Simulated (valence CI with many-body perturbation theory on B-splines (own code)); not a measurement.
**Forbidden lines of Lr XCIX**

Computed by configuration interaction combined with many-body perturbation theory (CI+MBPT): three valence electrons over a frozen Dirac-Fock core [He], radial functions for each j: 11 s, 11 p, 10 d, 8 f, 5 g, 2 h, with the one-electron correlation potential Σ1, the two-electron term Σ2, the three-electron term Σ3, Breit, model QED; selected CI, second order for the rest, scaled by the run's own slope (own B-spline code, finite nucleus).

The last digits are not significant, and no measured levels were compared; by estimate large intervals hold to a few tenths of a per cent, small ones and those within an open d or f shell to about a per cent.

Lines 1 to 50 of 108 in falling wavelength, among levels below 307090 × 10³ cm⁻¹, chosen from the decays that carry over 1 % of a level's rate. Wavelengths and rates use the calculated energies. Electric multipoles are in the length gauge with retardation, E1 and E2 with the static RPA response of the core. M1 uses the relativistic operator with retardation. Weak lines are less certain than strong ones. Lines between different terms over intervals too small for the method are left out, as are lines whose strength nearly cancels. The highest levels of a list are the least certain.

Levels are named by their leading jj configuration (3d3/2^4 stands for four electrons in 3d with j = 3/2), which in mixed levels can hold well under half, so a name can repeat and another be missing. Letters in brackets count levels of one name in rising energy.

```
λ vac (Å)                       Upper                       Lower  Type   A (s⁻¹)  Branch %
    1.747  (2s 2p1/2 2p3/2) J=3/2 [a]          (2s 2p1/2^2) J=1/2    M1  1.74e+12      29.9
    1.738      (2s 2p1/2 2p3/2) J=5/2          (2s 2p1/2^2) J=1/2    E2  4.72e+10      65.1
    1.716      (2s 2p3/2 3d5/2) J=9/2      (2s 2p1/2 3d5/2) J=7/2    M1  1.55e+12      31.0
    1.715          (2s 2p3/2^2) J=5/2      (2s 2p1/2 2p3/2) J=5/2    M1  1.44e+12       1.3
    1.711          (2s^2 2p3/2) J=3/2          (2s^2 2p1/2) J=1/2    M1  1.52e+12      39.3
    1.711          (2s^2 2p3/2) J=3/2          (2s^2 2p1/2) J=1/2    E2  6.17e+10       1.6
    1.706          (2s 2p3/2^2) J=5/2  (2s 2p1/2 2p3/2) J=3/2 [a]    M1  1.10e+12       1.0
    1.626      (2s 2p1/2 2p3/2) J=5/2          (2s^2 2p1/2) J=1/2    M2  1.05e+10      14.4
    1.280      (2s 2p1/2 5g9/2) J=7/2      (2s 2p1/2 3d5/2) J=3/2    E2  7.98e+12       1.9
    1.279       (2p1/2^2 5g9/2) J=9/2       (2p1/2^2 3d5/2) J=5/2    E2  1.04e+13       2.5
    1.279  (2s 2p1/2 5g9/2) J=9/2 [b]  (2s 2p1/2 3d5/2) J=5/2 [b]    E2  8.50e+12       2.0
    1.277  (2s 2p1/2 5g9/2) J=9/2 [a]  (2s 2p1/2 3d5/2) J=5/2 [a]    E2  9.74e+12       2.3
    1.277          (2s^2 5g9/2) J=9/2          (2s^2 3d5/2) J=5/2    E2  1.03e+13       2.5
    1.277     (2s 2p1/2 5g9/2) J=11/2      (2s 2p1/2 3d5/2) J=7/2    E2  1.04e+13       2.5
    1.222      (2s 2p1/2 5g7/2) J=5/2      (2s 2p1/2 3d3/2) J=1/2    E2  6.49e+12       1.5
    1.221  (2s 2p1/2 5g7/2) J=7/2 [b]  (2s 2p1/2 3d3/2) J=3/2 [b]    E2  6.82e+12       1.6
    1.221       (2p1/2^2 5g7/2) J=7/2       (2p1/2^2 3d3/2) J=3/2    E2  9.75e+12       2.3
    1.220  (2s 2p1/2 5g7/2) J=7/2 [a]  (2s 2p1/2 3d3/2) J=3/2 [a]    E2  8.93e+12       2.1
    1.220          (2s^2 5g7/2) J=7/2          (2s^2 3d3/2) J=3/2    E2  9.69e+12       2.2
    1.219      (2s 2p1/2 5g7/2) J=9/2      (2s 2p1/2 3d3/2) J=5/2    E2  9.68e+12       2.2
   0.7210  (2s 2p1/2 3p1/2) J=1/2 [a]  (2s 2p1/2 2p3/2) J=3/2 [a]    E2  1.57e+13       1.6
   0.7190          (2s^2 3p1/2) J=1/2          (2s^2 2p3/2) J=3/2    E2  2.01e+13      28.9
   0.7190          (2s^2 3p1/2) J=1/2          (2s^2 2p3/2) J=3/2    M1  2.16e+12       3.1
   0.7189  (2s 2p3/2 3p1/2) J=3/2 [a]          (2s 2p3/2^2) J=5/2    E2  9.59e+12       1.0
   0.6447      (2s 2p1/2 3p3/2) J=5/2  (2s 2p1/2 2p3/2) J=3/2 [b]    E2  2.97e+12       3.0
   0.6407      (2s 2p3/2 3p3/2) J=7/2          (2s 2p3/2^2) J=5/2    E2  6.17e+12       1.5
   0.6404      (2s 2p1/2 3p3/2) J=5/2      (2s 2p1/2 2p3/2) J=5/2    E2  6.44e+12       6.4
   0.6403  (2s 2p1/2 3p3/2) J=3/2 [a]  (2s 2p1/2 2p3/2) J=3/2 [a]    E2  8.45e+12       1.7
   0.6401  (2s 2p3/2 3p3/2) J=1/2 [b]          (2s 2p3/2^2) J=3/2    E2  1.45e+13       2.9
   0.6396          (2s^2 3p3/2) J=3/2          (2s^2 2p3/2) J=3/2    E2  1.16e+13      10.9
   0.6391      (2s 2p1/2 3p3/2) J=5/2  (2s 2p1/2 2p3/2) J=3/2 [a]    E2  1.23e+12       1.2
   0.6226      (2s 2p3/2 3d5/2) J=9/2          (2s 2p3/2^2) J=5/2    M2  1.29e+12      25.8
   0.6226      (2s 2p3/2 3d5/2) J=9/2          (2s 2p3/2^2) J=5/2    E3  8.48e+10       1.7
   0.4724      (2s 2p1/2 4p3/2) J=5/2      (2s 2p1/2 2p3/2) J=5/2    E2  2.64e+12       1.2
   0.4719          (2s^2 4p3/2) J=3/2          (2s^2 2p3/2) J=3/2    E2  4.84e+12       2.2
   0.4689   (2p1/2 2p3/2 3p3/2) J=7/2       (2p1/2^2 2p3/2) J=3/2    E2  2.34e+13       1.5
   0.4687      (2s 2p3/2 3p3/2) J=7/2  (2s 2p1/2 2p3/2) J=3/2 [b]    E2  1.03e+13       2.5
   0.4687      (2s 2p1/2 4f7/2) J=5/2      (2s 2p1/2 2p3/2) J=1/2    E2  3.37e+13       2.4
   0.4686       (2p1/2^2 4f7/2) J=7/2       (2p1/2^2 2p3/2) J=3/2    E2  3.78e+13       2.8
   0.4686  (2s 2p1/2 4f7/2) J=7/2 [b]  (2s 2p1/2 2p3/2) J=3/2 [b]    E2  1.89e+13       1.8
   0.4686  (2s 2p1/2 3p3/2) J=3/2 [a]          (2s 2p1/2^2) J=1/2    E2  5.61e+12       1.1
   0.4680      (2s 2p1/2 3p3/2) J=5/2          (2s 2p1/2^2) J=1/2    E2  1.14e+13      11.4
   0.4665      (2s 2p3/2 3p3/2) J=7/2      (2s 2p1/2 2p3/2) J=5/2    E2  1.40e+13       3.4
   0.4664      (2s 2p1/2 4f7/2) J=9/2      (2s 2p1/2 2p3/2) J=5/2    E2  5.45e+13       4.0
   0.4664  (2s 2p1/2 4f7/2) J=7/2 [a]  (2s 2p1/2 2p3/2) J=3/2 [a]    E2  4.35e+13       3.2
   0.4658          (2s^2 4f7/2) J=7/2          (2s^2 2p3/2) J=3/2    E2  5.32e+13       3.9
   0.4657      (2s 2p3/2 3p3/2) J=7/2  (2s 2p1/2 2p3/2) J=3/2 [a]    E2  1.45e+13       3.5
   0.4656          (2s^2 3p3/2) J=3/2          (2s^2 2p1/2) J=1/2    E2  1.50e+13      14.1
   0.4656          (2s^2 3p3/2) J=3/2          (2s^2 2p1/2) J=1/2    M1  1.24e+12       1.2
   0.4652  (2s 2p3/2 3p3/2) J=1/2 [b]  (2s 2p1/2 2p3/2) J=3/2 [b]    E2  1.32e+13       2.6
```

The calculation behind this took 91 s of wall time on one thread of Arm Neoverse V1. The host was shared, so the time is rough.
